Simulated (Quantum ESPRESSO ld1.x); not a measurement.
Md V, configuration [Rn] 5f10 6f1 (not the ground configuration).

All-electron calculation, Dirac Kohn-Sham, LDA (Slater exchange, Perdew-Zunger correlation), spin-unpolarised, spherical densities, point nucleus; open shells fill j = l - 1/2 first. Program: ld1.x of Quantum ESPRESSO 7.5.

Energy parts (hartree):
total: -35835.88
kinetic: 46840.01
electron-nucleus: -95093.99
Hartree: 12970.83
exchange-correlation: -552.73

Orbitals (lengths in bohr, moments of r in powers of bohr; r(max) is where P^2 peaks):
\begin{tabular}{lrrrrrr}
orbital & occ. & eigenvalue (hartree) & r(max) & <r> & <r^4> & small-component weight \\ \hline
1s1/2 & 2 & -5372.62 & 0.006745 & 0.01178 & 1.163e-07 & 1.60e-01 \\
2s1/2 & 2 & -1042.64 & 0.04174 & 0.04855 & 0.00001499 & 3.84e-02 \\
2p1/2 & 2 & -1007.91 & 0.02890 & 0.03876 & 8.323e-06 & 3.85e-02 \\
2p3/2 & 4 & -781.407 & 0.03910 & 0.05032 & 0.00001882 & 3.11e-02 \\
3s1/2 & 2 & -272.301 & 0.1187 & 0.1272 & 0.0005339 & 1.33e-02 \\
3p1/2 & 2 & -256.618 & 0.1092 & 0.1188 & 0.0004452 & 1.33e-02 \\
3p3/2 & 4 & -203.156 & 0.1292 & 0.1395 & 0.0008040 & 1.11e-02 \\
3d3/2 & 4 & -179.455 & 0.09855 & 0.1196 & 0.0004960 & 1.10e-02 \\
3d5/2 & 6 & -169.282 & 0.1037 & 0.1255 & 0.0005828 & 1.05e-02 \\
4s1/2 & 2 & -74.5254 & 0.2630 & 0.2743 & 0.01037 & 5.02e-03 \\
4p1/2 & 2 & -67.2980 & 0.2582 & 0.2712 & 0.01032 & 4.91e-03 \\
4p3/2 & 4 & -52.7066 & 0.2961 & 0.3106 & 0.01741 & 4.06e-03 \\
4d3/2 & 4 & -41.5777 & 0.2825 & 0.3038 & 0.01729 & 3.85e-03 \\
4d5/2 & 6 & -39.0083 & 0.2928 & 0.3150 & 0.01981 & 3.66e-03 \\
4f5/2 & 6 & -24.3304 & 0.2435 & 0.2971 & 0.01815 & 3.31e-03 \\
4f7/2 & 8 & -23.6119 & 0.2479 & 0.3024 & 0.01936 & 3.23e-03 \\
5s1/2 & 2 & -18.8911 & 0.5333 & 0.5550 & 0.1658 & 1.77e-03 \\
5p1/2 & 2 & -15.8941 & 0.5437 & 0.5711 & 0.1906 & 1.66e-03 \\
5p3/2 & 4 & -12.0432 & 0.6186 & 0.6527 & 0.3250 & 1.34e-03 \\
5d3/2 & 4 & -7.72122 & 0.6524 & 0.7093 & 0.4857 & 1.12e-03 \\
5d5/2 & 6 & -7.14992 & 0.6755 & 0.7364 & 0.5650 & 1.05e-03 \\
6s1/2 & 2 & -4.28065 & 1.101 & 1.187 & 3.473 & 4.62e-04 \\
6p1/2 & 2 & -3.33240 & 1.180 & 1.295 & 5.064 & 3.86e-04 \\
6p3/2 & 4 & -2.63387 & 1.371 & 1.511 & 9.348 & 2.86e-04 \\
5f5/2 & 6 & -2.33585 & 0.7830 & 0.9630 & 2.180 & 6.27e-04 \\
5f7/2 & 4 & -2.24365 & 0.7983 & 0.9862 & 2.413 & 6.01e-04 \\
6d3/2 & 0 & -1.54049 & 1.696 & 1.940 & 27.08 & 1.69e-04 \\
6d5/2 & 0 & -1.47484 & 1.767 & 2.018 & 31.52 & 1.57e-04 \\
7s1/2 & 0 & -1.42031 & 2.422 & 2.591 & 76.38 & 1.09e-04 \\
6f5/2 & 1 & -0.69335 & 3.139 & 3.521 & 284.5 & 5.42e-05 \\
6f7/2 & 0 & -0.68784 & 3.184 & 3.560 & 296.1 & 5.40e-05 \\
\end{tabular}

The highest occupied level is 6f5/2 at -18.867 eV. The configuration is held as typed, so some empty levels lie below it. Summed over all electrons, <r^2> = 55.18 bohr^2, which gives a Langevin (diamagnetic) susceptibility term of -43.7 x 10^-6 cm^3/mol.

The calculation behind this took 0.82 s of wall time on one thread (processor not recorded).
